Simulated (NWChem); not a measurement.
C$_{2}$H$_{6}$AlNO; SMILES of its parts CC#N.[OH][AlH2]

```xyz
11

Al    -0.5886    -1.5050    -0.0147
H     -1.3588    -1.5265    -1.4142
H     -1.4037    -1.6293     1.3629
O      1.0147    -2.1581    -0.0652
H      1.4357    -2.5018     0.7237
C      0.2479     3.0824    -0.0283
C     -0.0104     1.6597     0.0106
N     -0.2157     0.5271     0.0378
H      1.3271     3.2595    -0.1421
H     -0.0991     3.5512     0.9037
H     -0.2829     3.5329    -0.8794
```
Atoms are numbered in this order, from 1.

Program: NWChem. Pople sets run with spherical d functions. Structure relaxed at the PBE0/def2-SVP level. Vertical excitations in the gas phase.

### Question
Predict the results for B3LYP/6-31G*, TDA. Quantities: lowest excitation, singlet (eV); oscillator strength of that lowest state; lowest state with f > 0.02, singlet (eV); orbital gap (eV).

### Answer
```yaml
lowest excitation, singlet (eV): 4.90
oscillator_strength_of_that_lowest_state: 0.004
lowest state with f > 0.02, singlet (eV): 5.17
orbital gap (eV): 5.76
```
